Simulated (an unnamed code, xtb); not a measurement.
# C4H6F2SSe: which of two isomers lies lower

Structure a is `FC(F)[C@@H]1CSC[Se]1`, a singlet and structure b is `FC1(F)CC[Se]CS1`, a singlet. Both are isolated molecules in the gas phase, relaxed with B3LYP/def2-SVP; the shapes shown needn't be the lowest conformers.

a (Å):

| atom | x (Å) | y (Å) | z (Å) |
| --- | --- | --- | --- |
| C | -1.8070 | -1.3094 | -0.6370 |
| C | -1.5631 | -0.4439 | 0.5908 |
| C | -0.8117 | 0.8500 | 0.2786 |
| C | 1.1277 | -0.4067 | 1.6264 |
| F | -2.5381 | -0.5962 | -1.5474 |
| F | -2.5407 | -2.3992 | -0.2970 |
| S | 0.9708 | 0.4994 | 0.0597 |
| Se | -0.5348 | -1.4525 | 1.9622 |
| H | -0.8745 | -1.6393 | -1.1231 |
| H | -2.5477 | -0.2163 | 1.0291 |
| H | -1.1776 | 1.2969 | -0.6586 |
| H | -0.9546 | 1.5806 | 1.0890 |
| H | 1.9735 | -1.1024 | 1.5408 |
| H | 1.2931 | 0.2742 | 2.4733 |

b (Å):

```xyz
14

C    -1.7318    0.5721    0.5236
C    -0.6628    0.1916   -0.4950
C    -0.4687   -1.3077   -0.6931
C    -0.0269   -0.8978    2.1809
F    -2.9689    0.4335   -0.0317
F    -1.5967    1.8969    0.8111
S    -1.7765   -0.4261    2.0706
Se    0.5850   -2.1443    0.7642
H     0.2819    0.6783   -0.2096
H    -0.9946    0.6620   -1.4367
H     0.1027   -1.5036   -1.6107
H    -1.4376   -1.8208   -0.7721
H     0.0830   -1.4271    3.1372
H     0.6132   -0.0055    2.2056
```

Question: Estimate E(b) − E(a) at the level CCSD(T)/def2-SVP + ΔMP2/def2-TZVPP.

Answer: Calculated at CCSD(T)/def2-SVP + ΔMP2/def2-TZVPP: E(b) − E(a) = +18.4 kJ/mol, so structure a lies lower.

Level by level:

```csv
level,geometry,E(b) − E(a) (kJ/mol),departure from the last row (kJ/mol),"job, with rough time for the two"
GFN2-xTB,GFN2-xTB,+9.2,−9.2,optimisation
HF/STO-3G,GFN2-xTB,−9.9,−28.3,"single point, 0.42 s"
r2SCAN-D4/def2-SVP,GFN2-xTB,+6.8,−11.7,"single point, 2.2 s"
B3LYP/def2-SVP,B3LYP/def2-SVP,+11.9,−6.5,"optimisation, 37 s"
HF/def2-SVP,B3LYP/def2-SVP,+25.8,+7.4,part of the CCSD(T) run
MP2/def2-SVP,B3LYP/def2-SVP,+21.3,+2.9,part of the CCSD(T) run
CCSD(T)/def2-SVP,B3LYP/def2-SVP,+18.6,+0.2,single point
CCSD(T)/def2-SVP + ΔMP2/def2-TZVPP,B3LYP/def2-SVP,+18.4,,"single point, 74 s"
```

As drawn, both hold the same kinds of bond in the same numbers. Structure a has a 5-membered ring, b a 6-membered ring.

HF/STO-3G puts the two in the other order. The largest departure from CCSD(T)/def2-SVP + ΔMP2/def2-TZVPP is that of HF/STO-3G, 28.3 kJ/mol. The last row adds to CCSD(T) the change of the MP2 difference between the two basis sets, here −0.2 kJ/mol.

With thermal terms from frequencies at re-optimised GFN2-xTB minima (ideal gas, soft modes damped towards free rotors, one conformer each, 298.15 K, 1 atm): on the last row, ΔE + ΔZPE = +17.9, ΔH = +17.6, ΔG = +20.1 kJ/mol.

The correlated steps freeze 20 core orbitals; the filled d shell of Se is correlated, in a basis made for valence electrons. Mirror images aren't counted in ΔG. Codes used: unnamed code, xtb 6.7.1; the last row on 4 threads of AMD EPYC 9R45 96-Core Processor (Zen 5) on a shared host.

Wall times with 14 atoms in the input: unnamed code (10 runs), 0.2 to 31 s each. They ran on 4 threads of AMD EPYC 9R45 (Zen 5). Each time covers all that its run computed. The machines were shared with other jobs. The unnamed code was a development build.
